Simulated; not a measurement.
The astatine ion At53+, 32 electrons, occupied as [Ar] 3d10 4s2 4p2 (the NIST ground configuration). Method: Dirac Kohn-Sham, PBE, spin-unpolarised, spherical densities, finite nucleus; open shells fill j = l - 1/2 first; Fermi nuclear charge, rms radius 5.5391 fm; computed with a radial shooting solver on a logarithmic mesh with Libxc functionals.

Spin-orbit splittings of the eigenvalues, e(l+1/2) - e(l-1/2), with zeta = 2 splitting/(2l+1) and mean radii in bohr:

2p: occ. 6; splitting (eV) 2609; zeta (eV) 1739; <r> j=l-1/2 0.05187; <r> j=l+1/2 0.06112
3p: occ. 6; splitting (eV) 612.3; zeta (eV) 408.2; <r> j=l-1/2 0.1531; <r> j=l+1/2 0.1687
3d: occ. 10; splitting (eV) 130.8; zeta (eV) 52.32; <r> j=l-1/2 0.1458; <r> j=l+1/2 0.1505
4p: occ. 2; splitting (eV) 208.9; zeta (eV) 139.3; <r> j=l-1/2 0.3177; <r> j=l+1/2 0.3399
4d: occ. 0; splitting (eV) 44.95; zeta (eV) 17.98; <r> j=l-1/2 0.3253; <r> j=l+1/2 0.3314

Run time: the run behind this needed 0.07 s on one thread (processor not recorded).
